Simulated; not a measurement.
Ligand exchange: C3H4O2S + B(CH3)(OH)2 → C2H2O3S + B(CH3)2(OH)

Species: C3H4O2S `C#CS(C)(=O)=O`, singlet; B(CH3)(OH)2, singlet; C2H2O3S `C#CS(=O)(=O)O`, singlet; B(CH3)2(OH), singlet. The partners trade CH3 for OH: S–CH3 and B–OH bonds give way to S–OH and B–CH3.

Shapes, held fixed at every level: PBE0-D4/def2-TZVP. Flexible molecules stand in one conformer, not always the lowest. Programs: an electronic-structure code. The zero-point and thermal change to 298 K, harmonic and unscaled (PBE0-D4/def2-TZVP), is -2.5 kJ/mol.

Q: Estimate ΔH(298 K) of this reaction.

A: The highest level, CCSD(T)/CBS estimate, gives ΔH(298 K) = +111.8 kJ/mol; the levels span +105.3 to +133.4. The column of differences is taken from that level and isn't an error. No measured value is set beside it here. The CBS estimate extrapolates MP2 from def2-TZVPP and def2-QZVPP and adds CCSD(T) − MP2 in the triple-zeta set, cores frozen.

```tsv
level	kind	ΔH(298 K) (kJ/mol)	less CCSD(T)/CBS estimate
HF/def2-TZVPP	Hartree–Fock	+118.3	+6.5
B3LYP-D4/def2-TZVPP	global hybrid	+111.4	-0.4
PBE0-D4/def2-TZVPP	global hybrid	+105.3	-6.5
r2SCAN0-D4/def2-TZVPP	global hybrid	+107.6	-4.2
MP2/def2-SVP	perturbation theory	+133.4	+21.6
MP2/def2-TZVPP	perturbation theory	+111.3	-0.5
CCSD(T)/CBS estimate	coupled cluster or CI	+111.8	0.0
```

Run times: 24 of the runs behind this (inputs of 8 to 11 atoms) needed 2.3 s to 3.3 min of wall time each (median 4.3 s), on 2 to 4 threads of Arm Neoverse V1 or Arm Neoverse V2 (where recorded), plus one NVIDIA H100 GPU for one of the runs. Some hosts and some GPUs were shared with other jobs. The program was a development build.
